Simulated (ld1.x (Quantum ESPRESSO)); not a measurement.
**LDA (PZ) PAW dataset for Cu (Z = 29), scalar-relativistic all-electron reference.**

ld1.x (Quantum ESPRESSO) 7.5 input, shortened:

```
&input
   title='Cu', zed=29., rel=1, dft='PZ', iswitch=3,
   config='[Ar] 3d10 4s0 4p0 4f-2'
 /
 &inputp
   pseudotype=3, lpaw=.true., tm=.true., lloc=-2, rcloc=1.30,
   nlcc=.true., rcore=0.65,
   which_augfun='PSQ', rmatch_augfun_nc=.true.
 /
8
4S  1  0   0.00   0.00  1.70  1.95  0.0
4S  1  0   0.00  -0.40  1.70  1.95  0.0
3P  2  1   6.00   0.00  1.05  1.10  0.0
4P  3  1   0.00   0.00  1.05  1.10  0.0
3D  3  2  10.00   0.00  1.00  1.30  0.0
3D  3  2   0.00  -0.50  1.00  1.30  0.0
4F  4  3  -2.00   0.45  1.50  1.95  0.0
4F  4  3  -2.00   3.05  1.50  1.95  0.0
 &test
   configts(1)='3p6 3d10 4s0 4p0'
 /
```

Q: Does this generation succeed?

A: No. ld1.x (Quantum ESPRESSO) 7.5 stopped with "compute_chi: n is too large": near the origin the numerical χ = (ε − T − V_loc)φ did not join its small-r series within 0.05 bohr.

The calculation behind this lasted 0.09 s of wall time on one thread (processor not recorded).
